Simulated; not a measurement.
Results of a calculation; reference values are marked as such.
Problem. The mean radii <r> (bohr) of the occupied orbitals of an atom or ion are listed with their occupations. Level of theory: Dirac Kohn-Sham, relativistic LDA (MacDonald-Vosko exchange, VWN5 correlation), spin-unpolarised, spherical densities, finite nucleus; Fermi nuclear charge, rms radius of each element as measured or else 0.836 A^(1/3) + 0.57 fm (a radial shooting solver on a logarithmic mesh with Libxc functionals).

orbital  occ.      <r>
1s1/2       2  0.01441
2s1/2       2  0.05926
2p1/2       2  0.04817
2p3/2       4  0.05768
3s1/2       2   0.1462
3p1/2       2   0.1364
3p3/2       4   0.1510

Name the element and its charge. Open shells, if any, fill j = l - 1/2 first.

Solution. Z = 89, actinium, charge +71: Ac71+ in [Ar]. The 1s radius gives Z: for a bare nucleus <r> = (2 gamma + 1)/(2Z) with gamma = sqrt(1 - (Z/c)^2), 0.01416 bohr for Z = 89, and screening makes it slightly larger (0.01441 here). The occupations add up to 18, and the charge is Z minus that.

Time and hardware: the calculation behind this needed 0.04 s on one thread (processor not recorded).
